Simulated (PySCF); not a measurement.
The aim was a calculation of C3H9FOSi, singlet, geometry from GFN2-xTB with CASSCF(6,5)/STO-3G (PySCF).

The PySCF input:
```python
from pyscf import gto, scf, mcscf
import numpy

mol = gto.Mole()
mol.atom = '''
    Si    1.487163   -0.292541    0.476934
    F     1.923733    1.200194    0.047600
    O     0.049958   -0.666787   -0.119779
    C    -1.267581   -0.221341    0.107917
    C    -2.204179   -1.102168   -0.712837
    C    -1.413012    1.249925   -0.263511
    H     1.545960   -0.234331    1.929923
    H     2.341768   -1.218227   -0.229561
    H    -1.491986   -0.349432    1.177216
    H    -3.238325   -0.827747   -0.524630
    H    -1.988795   -0.980939   -1.771360
    H    -2.059064   -2.146077   -0.447373
    H    -0.744523    1.857805    0.340586
    H    -2.436102    1.578048   -0.101420
    H    -1.153846    1.390534   -1.310047
'''
mol.basis = 'sto-3g'
mol.charge = 0
mol.spin = 0
mol.verbose = 4
mol.build()

mf = scf.RHF(mol)
mf.kernel()
mc = mcscf.CASSCF(mf, 44, 6)
mc.fix_spin_(ss=0.0)
mc.kernel()
occ = numpy.linalg.eigvalsh(mc.fcisolver.make_rdm1(mc.ci, mc.ncas, mc.nelecas))[::-1]
ss = mc.fcisolver.spin_square(mc.ci, mc.ncas, mc.nelecas)[0]
print('natural occupations', occ.round(4), ' <S^2>', round(ss, 4))
```

It wrote (shortened):

```

******** <class 'pyscf.scf.hf.RHF'> ********
method = RHF
initial guess = minao
damping factor = 0
level_shift factor = 0
DIIS = <class 'pyscf.scf.diis.CDIIS'>
diis_start_cycle = 1
diis_space = 8
diis_damp = 0
SCF conv_tol = 1e-09
SCF conv_tol_grad = None
SCF max_cycles = 50
direct_scf = True
direct_scf_tol = 1e-13
Set gradient conv threshold to 3.16228e-05
Initial guess from minao.
init E= -575.591981321765
  HOMO = -0.344643720672008  LUMO = 0.24010830137807  gap/eV = 15.91191
cycle= 1 E= -574.864840477805  delta_E= 0.727  |g|= 0.536  |ddm|=  4.4
  HOMO = -0.218499230767574  LUMO = 0.461705997138945  gap/eV = 18.50933
cycle= 2 E= -574.979755679778  delta_E= -0.115  |g|= 0.138  |ddm|= 0.995
  HOMO = -0.325535136203153  LUMO = 0.467807043087091  gap/eV = 21.58794
cycle= 3 E= -574.986563819566  delta_E= -0.00681  |g|= 0.0351  |ddm|= 0.224
  HOMO = -0.319068989152944  LUMO = 0.473797043920861  gap/eV = 21.57498
cycle= 4 E= -574.987270986056  delta_E= -0.000707  |g|= 0.00744  |ddm|= 0.0789
  HOMO = -0.322026415440192  LUMO = 0.471613472092539  gap/eV = 21.59604
cycle= 5 E= -574.987309668539  delta_E= -3.87e-05  |g|= 0.0017  |ddm|= 0.02
  HOMO = -0.32194413748929  LUMO = 0.471693957492472  gap/eV = 21.59599
cycle= 6 E= -574.987311735463  delta_E= -2.07e-06  |g|= 0.000174  |ddm|= 0.00519
  HOMO = -0.322021577214249  LUMO = 0.471658128084853  gap/eV = 21.59712
cycle= 7 E= -574.98731175515  delta_E= -1.97e-08  |g|= 4.81e-05  |ddm|= 0.000448
  HOMO = -0.322019056665238  LUMO = 0.471658309836104  gap/eV = 21.59706
cycle= 8 E= -574.987311756846  delta_E= -1.7e-09  |g|= 1.34e-05  |ddm|= 0.000136
  HOMO = -0.322019662411591  LUMO = 0.471657675755525  gap/eV = 21.59706
cycle= 9 E= -574.987311756981  delta_E= -1.35e-10  |g|= 2.79e-06  |ddm|= 4.23e-05
  HOMO = -0.322019652474053  LUMO = 0.471657770302311  gap/eV = 21.59706
Extra cycle  E= -574.98731175699  delta_E= -8.64e-12  |g|= 1.17e-06  |ddm|= 6.13e-06
converged SCF energy = -574.98731175699
Traceback (most recent call last):
  File "input.py", line 32, in <module>
  File "site-packages/pyscf/mcscf/mc1step.py", line 870, in kernel
  File "site-packages/pyscf/mcscf/casci.py", line 878, in check_sanity
AssertionError
```

Task: Find the mistake and give the fix.

Result: The active space reaches past the basis. The run stops with an error: `AssertionError`. Mend: 5 orbitals.
```diff
 mf.kernel()
-mc = mcscf.CASSCF(mf, 44, 6)
+mc = mcscf.CASSCF(mf, 5, 6)
 mc.fix_spin_(ss=0.0)
```
The mended run converges to -575.01617 Eh.
